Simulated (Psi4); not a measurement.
C2H6Cl2Si (SMILES C[Si](C)(Cl)Cl), singlet, at a GFN2-xTB geometry.

Input for Psi4:
```
memory 2 GB

molecule mol {
0 1
  C     1.394125   -1.534701   -0.233123
  Si   -0.022803   -0.299233    0.052260
  C    -1.598224   -1.143546    0.700870
  Cl    0.580086    1.101449    1.397209
  Cl   -0.447480    0.638645   -1.701110
  H     1.116935   -2.290885   -0.961479
  H     2.285294   -1.034511   -0.603397
  H     1.663628   -2.044661    0.686909
  H    -2.396331   -0.422537    0.857866
  H    -1.963340   -1.888237   -0.000041
  H    -1.416647   -1.642013    1.648346
}

set basis sto-3g
set reference rhf
set freeze_core true
set mp2_type conv
set scf_type pk
set puream true
set d_convergence 1e-8

energy('mp2')
print_variables()
```

Q: Estimate the total energy that MP2/STO-3G run with Psi4 1.11 returns for this input.

A: -1273.3739 Eh

Q: What MP2 correlation energy does MP2/STO-3G give?

A: -0.1468 Eh

Q: What nuclear repulsion energy does MP2/STO-3G give?

A: 363.8329 Eh

Q: Predict the number of basis functions from MP2/STO-3G.

A: 43
